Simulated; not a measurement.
All-electron atom: the fermium ion Fm99+ in 1s1.

Calculated with a radial shooting solver on a logarithmic mesh with Libxc functionals: scalar-relativistic Kohn-Sham, BLYP, spin-polarised, spherical densities, finite nucleus; open shells are filled with parallel spins first (spin-orbit coupling, left out, can overturn this in heavy ions); Fermi nuclear charge, rms radius 5.89 fm (estimated from 0.836 A^(1/3) + 0.57 fm).

Energy parts (eV):
part                      energy
total                 -161189.70
kinetic                233072.00
electron-nucleus      -394233.89
Hartree                  1107.78
exchange-correlation    -1135.59

Orbitals (lengths in bohr, moments of r in powers of bohr; r(max) is where P^2 peaks):
| orbital | occ. | eigenvalue (eV) | r(max) |
|---|---|---|---|
| 1s up | 1 | -160377.5 | 0.006867 |
| 2s up | 0 | -41561.93 | 0.04083 |
| 2p up | 0 | -36268.63 | 0.03519 |

The highest occupied level is 1s up at -160378 eV. The spin density at the nucleus is 5728289 e/bohr^3 (1s 5728289).

Timing: the calculation behind this took 0.05 s on one thread (processor not recorded).
